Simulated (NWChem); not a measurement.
|  | SMILES | formula | geometry optimised at |
|---|---|---|---|
| A | F[SiH](F)C(O)=O | CH2F2O2Si | B3LYP/6-31G* (spherical d) |
| B | [SiH2](S[SiH2]F)F | Si2H4SF2 | PBE0/def2-SVP |
| C | C=C(F)Br | C2H2BrF | PBE0/def2-SVP |
| D | C=C1[SiH2]O[SiH2]1 | C2H6OSi2 | PBE0/def2-SVP |

Question: Rank by dipole moment, lowest first, as NWChem gives it at PW91/6-31G*. Flexible species stand in one conformer each, which need not be the lowest.

Answer: B (0.47 D), C (1.09 D), D (2.02 D), A (2.50 D)
